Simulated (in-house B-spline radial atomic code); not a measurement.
Ionisation energies along the 24-electron series, configuration 1s2 2s2 2p6 3s2 3p6 3d3/2(4) 3d5/2(2), as differences of self-consistent energies. Dirac energy differences include first-order Breit, QED and recoil terms. NIST's values go from ground level to ground level; the uncertainty of those that are theory runs from under 0.1 % in few-electron ions to several per cent in heavy many-electron ones. Computed with an all-electron radial atomic-structure program (B-spline basis): Dirac-Hartree-Fock, jj configuration that fills j = l - 1/2 first, finite nuclei.

A number in brackets counts the electrons of a j subshell.

| ion | configuration after | ionisation energy (eV) | IE/(q+1)² (eV) | -ε less Coulomb ΔSCF (eV) | Breit and QED recoil part (eV) | tabulated value (eV) | tabulated kind | computed minus tabulated (eV) |
| --- | --- | --- | --- | --- | --- | --- | --- | --- |
| Rf80+ | [Ar] 3d3/2(4) 3d5/2(1) | 10973.5 | 1.6725 | 2.7798 | -8.9471 | 10980 | tabulated theory | -6 |
| Db81+ | [Ar] 3d3/2(4) 3d5/2(1) | ? | ? | ? | ? | ? | tabulated theory | ? |
| Sg82+ | [Ar] 3d3/2(4) 3d5/2(1) | 11498.7 | 1.6691 | 2.7719 | -9.6291 | 11510 | tabulated theory | -11 |
| Bh83+ | [Ar] 3d3/2(4) 3d5/2(1) | ? | ? | ? | ? | ? | tabulated theory | ? |
| Hs84+ | [Ar] 3d3/2(4) 3d5/2(1) | 12036.3 | 1.6659 | 2.7633 | -10.345 | 12040 | tabulated theory | -4 |
| Mt85+ | [Ar] 3d3/2(4) 3d5/2(1) | 12309.7 | 1.6644 | 2.7588 | -10.716 | 12320 | tabulated theory | -10 |
| Ds86+ | [Ar] 3d3/2(4) 3d5/2(1) | 12586.3 | 1.6629 | 2.754 | -11.095 | 12600 | tabulated theory | -14 |

Task: Fill in the row of Db81+.

Result: ionisation energy (eV): 11234.6; IE/(q+1)² (eV): 1.6708; -ε less Coulomb ΔSCF (eV): 2.7759; Breit and QED recoil part (eV): -9.2839; tabulated value (eV): 11240; computed minus tabulated (eV): -5.

Task: Fill in the row of Bh83+.

Result: ionisation energy (eV): 11766.0; IE/(q+1)² (eV): 1.6675; -ε less Coulomb ΔSCF (eV): 2.7677; Breit and QED recoil part (eV): -9.9826; tabulated value (eV): 11780; computed minus tabulated (eV): -14.

Time and hardware: 14 timed runs behind this needed 0.23 to 0.53 s of wall time each (median 0.36 s), on one thread (processor not recorded).
